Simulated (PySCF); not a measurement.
AlFH₄O₃, neutral, multiplicity 1. Atoms are numbered in the order given.

```xyz
9

Al     0.1962    -0.1242    -0.1283
F      1.2834     1.1198     0.1996
O      0.6703    -1.7265     0.2191
H      1.4523    -1.9487     0.7304
O     -0.9571     0.1294    -1.3896
H     -0.9953    -0.3574    -2.2157
O     -1.1866     0.5596     1.1090
H     -1.8659     0.7116     0.4199
H     -0.9049     1.4318     1.4301
```

Coordinates come from a B3LYP-D3(BJ)/def2-SVP optimisation. The structure was generated by enumeration; whether it is a known compound was not checked. The values are those of a single conformer.

Computed with B3LYP/def2-TZVP in PySCF.

Atomic charges (e):

| atom | IAO | meta-Löwdin |
|---|---|---|
| Al1 | … | 1.30 |
| F2 | … | -0.58 |
| O3 | -0.85 | -0.80 |
| H4 | 0.36 | 0.35 |
| O5 | -0.87 | -0.83 |
| H6 | 0.37 | 0.35 |
| O7 | … | -0.56 |
| H8 | 0.40 | 0.39 |
| H9 | 0.40 | 0.38 |

**Question.** Complete the blanks. (Estimate from the structure and the level; the computed values follow.)

**Answer.** 
- Al1, IAO: 1.40
- F2, IAO: -0.61
- O7, IAO: -0.61
